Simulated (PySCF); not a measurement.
Species: C4H4N2O (charge -1 and doublet state).
SMILES with atom numbers: `[O-:1][CH:2][c:3]1[n:4][cH:5][cH:6][nH:7]1` (hydrogens: H8 on C2; H9 on C5; H10 on C6; H11 on N7)

Structure used (GFN2-xTB), in Å, numbered top down from 1:
```
atom  x, y, z in Å
O1     2.7465    0.6022    0.3123
C2     1.9727   -0.3408   -0.0607
C3     0.5808   -0.2733   -0.0837
N4    -0.2990   -1.2332   -0.4658
C5    -1.5220   -0.6846   -0.3055
C6    -1.4605    0.5959    0.1667
N7    -0.1139    0.8686    0.3113
H8     2.4026   -1.3037   -0.4003
H9    -2.4111   -1.2493   -0.5429
H10   -2.2234    1.3153    0.4051
H11    0.3325    1.7054    0.6374
```

The hyperfine couplings belong to this conformer and change with its torsions.

The calculation used PySCF, UKS B3LYP, pcH-1 on C H N O, non-relativistic, mean-field spin-orbit, GIAO. Whether the extra electron is bound in the gas phase wasn't checked; a finite basis holds it in any case. The geometry wasn't refined by DFT: couplings that depend on bond lengths, twists or pyramidal angles can differ widely from those at the functional's own minimum, by a factor of two or more for some ions and for spin on atoms past the first row. Stability of the SCF solution: not tested.

Q: The isotropic 13C couplings are -21.9, -16.2, +12.5, +9.6 MHz. Assign them to C2; C3; C5; C6.

A: 
```json
{"site": "C2", "a_iso (MHz)": "+12.5", "ρ(0) (bohr⁻³)": "+0.0112", "position": "largest spin population", "distance from C2 (Å)": "0.00", "spin population": "+0.31", "largest |T| (MHz)": "55.0"}
{"site": "C3", "a_iso (MHz)": "-21.9", "ρ(0) (bohr⁻³)": "-0.0195", "position": "1 bond from C2", "distance from C2 (Å)": "1.39", "spin population": "+0.04", "largest |T| (MHz)": "8.2"}
{"site": "C5", "a_iso (MHz)": "-16.2", "ρ(0) (bohr⁻³)": "-0.0144", "position": "3 bonds from C2", "distance from C2 (Å)": "3.52", "spin population": "-0.08", "largest |T| (MHz)": "11.8"}
{"site": "C6", "a_iso (MHz)": "+9.6", "ρ(0) (bohr⁻³)": "+0.0085", "position": "3 bonds from C2", "distance from C2 (Å)": "3.57", "spin population": "+0.17", "largest |T| (MHz)": "25.8"}
```

ρ(0) is the spin density at the nucleus and T the dipolar tensor. The Mulliken spin populations are largest on C2 (+0.31), O1 (+0.29), N4 (+0.18) and C6 (+0.17). Four atoms exceed +0.15. Main spin sites, with 60 % or more of the largest population: O1, C2; positions count bonds from the nearest.

Examples of negative spin density at the nucleus (bohr⁻³): C3 (-0.0195), C5 (-0.0144) and H8 (-0.0057).

C2, the radical centre as drawn in `[O-][CH]c1ncc[nH]1`, holds a spin population of +0.31 out of 1.

Time: 34 s of wall time (grids of density and orbitals included); peak memory 0.75 GiB. Hardware: one thread, Arm Neoverse V2 (aarch64), shared host with 192 logical CPUs at a one-minute load of 47.
